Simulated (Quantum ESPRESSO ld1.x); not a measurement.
The numbers below are computed, except where a source is named.
Species: Th5+. Configuration: [Hg] 6p5.

Code: ld1.x of Quantum ESPRESSO 7.5. Model: non-relativistic Kohn-Sham, LDA (Slater exchange, VWN5 correlation), spin-polarised, spherical densities, point nucleus; open shells are filled with parallel spins first; relativity is left out, which matters for an element this heavy.

Energy parts (Ry):
part                        energy
total                  -48698.4481
kinetic                 48684.7145
electron-nucleus      -115234.5879
Hartree                 18667.9043
exchange-correlation     -816.4791

Orbitals (lengths in bohr, moments of r in powers of bohr; <r^-3> diverges for s and p1/2):
| orbital | occ. | eigenvalue (Ry) | <r^-3> | <r^4> |
|---|---|---|---|---|
| 1s up | 1 | -7052.37 | - | 3.588e-07 |
| 1s down | 1 | -7052.37 | - | 3.588e-07 |
| 2s up | 1 | -1220.19 | - | 0.00005637 |
| 2s down | 1 | -1220.19 | - | 0.00005637 |
| 2p up | 3 | -1179.93 | 26250 | 0.00003497 |
| 2p down | 3 | -1179.93 | 26250 | 0.00003497 |
| 3s up | 1 | -307.639 | - | 0.001829 |
| 3s down | 1 | -307.637 | - | 0.001829 |
| 3p up | 3 | -287.992 | 5908 | 0.001590 |
| 3p down | 3 | -287.990 | 5907 | 0.001590 |
| 3d up | 5 | -251.176 | 1072 | 0.001020 |
| 3d down | 5 | -251.173 | 1072 | 0.001020 |
| 4s up | 1 | -79.0958 | - | 0.03624 |
| 4s down | 1 | -79.0923 | - | 0.03623 |
| 4p up | 3 | -70.1182 | 1504 | 0.03749 |
| 4p down | 3 | -70.1145 | 1504 | 0.03749 |
| 4d up | 5 | -53.3783 | 249.2 | 0.03966 |
| 4d down | 5 | -53.3745 | 249.2 | 0.03966 |
| 4f up | 7 | -30.2628 | 62.84 | 0.04277 |
| 4f down | 7 | -30.2590 | 62.84 | 0.04275 |
| 5s up | 1 | -20.0063 | - | 0.6596 |
| 5s down | 1 | -19.9972 | - | 0.6587 |
| 5p up | 3 | -16.5938 | 350.7 | 0.8087 |
| 5p down | 3 | -16.5839 | 350.9 | 0.8068 |
| 5d up | 5 | -10.6678 | 47.79 | 1.364 |
| 5d down | 5 | -10.6543 | 47.88 | 1.356 |
| 6s up | 1 | -5.91337 | - | 13.08 |
| 6s down | 1 | -5.86208 | - | 13.11 |
| 6p up | 3 | -4.86767 | 70.08 | 18.80 |
| 6p down | 2 | -4.81601 | 70.04 | 18.94 |

The highest occupied level is 6p down at -65.525 eV. For comparison, the ionisation energy in NIST's Atomic Spectra Database is 69 eV (theoretical). In exact Kohn-Sham theory the highest level is minus the ionisation energy, but local and semilocal functionals leave it too shallow, through self-interaction and a potential that decays too fast; potentials with the right tail come closer. Virial ratio -V/T = 2.00028. Spin moment in Bohr magnetons: 1. Summed over all electrons, <r^2> = 45.55 bohr^2, which gives a Langevin (diamagnetic) susceptibility term of -36.1 x 10^-6 cm^3/mol. The density falls to 0.001 e/bohr^3 at r = 3.44 bohr.

The calculation behind this took 1.4 s (wall time) on one thread (processor not recorded).
